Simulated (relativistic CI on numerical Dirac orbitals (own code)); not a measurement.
**Line list: Forbidden lines, Ra XXVI**

These numbers are calculated, not measured: Dirac-Coulomb-Breit CI, KLI orbitals optimised for each configuration, model QED (radiative potential, 1s self-energy scaled to tabulated hydrogen-like ionisation energies), unscaled Slater integrals (own radial code, finite nucleus).

CI space (outside the closed core [Kr] 4d10): 4f14 5s2 5p, 4f14 5s 5p2, 4f14 5s2 5d, 4f14 5s 5p 5d, 4f14 5s2 5f, 4f13 5s2 5p2, 4f14 5s 5p 5f, 4f14 5s2 5g, 4f14 5p2 5d, 4f14 5s2 6s, 4f14 5s 5d2, 4f14 5s 5p 5g, 4f14 5s2 6p, 4f13 5s2 5p 5d, 4f14 5p2 6s, 4f14 5s 5p 6s, 4f14 5s 5d 6s, 4f14 5s2 6d, 4f14 5s 5p 6p, 4f14 5p2 5g, 4f14 5p3, 4f13 5p4, 4f14 5p 5d2, 4f14 5d3, 4f14 5d2 5f, 4f13 5p2 5d2, 4f14 5p 5f2, 4f14 5d 5f2, 4f14 5f3, 4f13 5p2 5f2, 4f14 5p2 5f, 4f13 5p3 5f, 4f14 5s 5d 5f. Double excitations out of closed p, d and f shells are left out; levels of such configurations are missing from the list, as are those of other unlisted configurations, and high levels can miss mixing partners. These lack a partner that the ground configuration has and come out too high: 4f13 5s2 5p 5d, 4f14 5s2 5g, 4f14 5s2 6s, 4f14 5s2 6p, 4f14 5s2 6d.

```
λ vac (nm)                        Lower                         Upper  Type   A (s⁻¹)  log gf
    7.7925        4f14 5p3 2D°_5/2 [40]        4f13 5p4 2G°_9/2 [267]    E2  9.51e+05   -5.06
    8.0485      4f14 5s2 5p 2P°_1/2 [1]     4f13 5s2 5p2 2F°_5/2 [11]    E2  1.20e+06   -5.16
    8.1572      4f14 5s2 5p 2P°_3/2 [2]     4f13 5s2 5p2 4G°_7/2 [27]    E2  8.89e+05   -5.15
    22.651    4f13 5s2 5p2 4F°_9/2 [16]     4f13 5s2 5p2 2G°_9/2 [44]    M1  3.88e+05   -4.52
    22.697    4f13 5s2 5p2 4F°_9/2 [16]    4f13 5s2 5p2 4G°_11/2 [43]    M1  4.72e+05   -4.36
    23.071    4f13 5s2 5p2 4G°_7/2 [27]     4f13 5s2 5p2 2G°_9/2 [57]    M1  6.24e+05   -4.30
    23.137     4f13 5s2 5p2 2F°_7/2 [8]     4f13 5s2 5p2 2G°_9/2 [25]    E2  7.07e+04   -5.25
    23.627    4f13 5s2 5p2 2G°_7/2 [19]     4f13 5s2 5p2 2G°_9/2 [44]    M1  4.89e+05   -4.39
    23.849    4f13 5s2 5p2 2H°_9/2 [30]     4f13 5s2 5p2 2G°_9/2 [57]    M1  5.22e+05   -4.35
    23.963   4f13 5s2 5p2 2H°_11/2 [20]     4f13 5s2 5p2 2G°_9/2 [44]    M1  1.57e+05   -4.87
    24.015   4f13 5s2 5p2 2H°_11/2 [20]    4f13 5s2 5p2 4G°_11/2 [43]    M1  4.99e+05   -4.29
    24.162     4f13 5s2 5p2 2F°_7/2 [8]    4f13 5s2 5p2 2H°_11/2 [20]    E2  6.65e+04   -5.16
    24.168      4f14 5s2 5p 2P°_1/2 [1]       4f14 5s2 5p 2P°_3/2 [2]    E2  8.72e+04   -5.51
    24.168      4f14 5s2 5p 2P°_1/2 [1]       4f14 5s2 5p 2P°_3/2 [2]    M1  6.06e+05   -4.67
    24.758    4f13 5s2 5p2 2F°_7/2 [23]     4f13 5s2 5p2 2G°_9/2 [44]    M1  1.27e+05   -4.93
    25.121    4f13 5s2 5p2 2G°_9/2 [25]    4f13 5s2 5p2 4G°_11/2 [43]    M1  3.05e+05   -4.46
    25.175    4f13 5s2 5p2 2F°_5/2 [11]     4f13 5s2 5p2 4G°_7/2 [27]    M1  7.56e+05   -4.24
    25.660     4f13 5s2 5p2 2F°_7/2 [8]     4f13 5s2 5p2 4F°_9/2 [16]    M1  6.87e+05   -4.17
    27.394  4f13 5s2 5p 5d 4I_13/2 [91]  4f13 5s2 5p 5d 4I_15/2 [154]    M1  5.86e+05   -3.98
    29.285   4f14 5s 5p 5d 4F°_7/2 [37]    4f14 5s 5p 5d 4F°_9/2 [52]    M1  5.15e+05   -4.18
```

Terms are leading LS components. Brackets give the number of a level in order of energy, since labels repeat. The list gives strong lines, with weight on those to low levels, among the lowest 400 of 4385 levels, so that lines to higher ones, which can be the strongest, are missing. Levels whose partners in the same complex of configurations lie outside the list can be far off, and so can their lines. Rates are taken at the computed energies, electric ones in the length gauge.

At this charge energies of transitions that change n are usually good to better than 1 %, and those within a shell (Δn = 0) to a few per cent.

LS names give the leading component of a level, which can be under half, so a name can repeat, a term be missing and a line seem to break the LS rules.

Cost: the run behind this took 5 s (wall time) on one thread of Intel Xeon 6975P-C (Granite Rapids). The host was shared, so the time is rough.
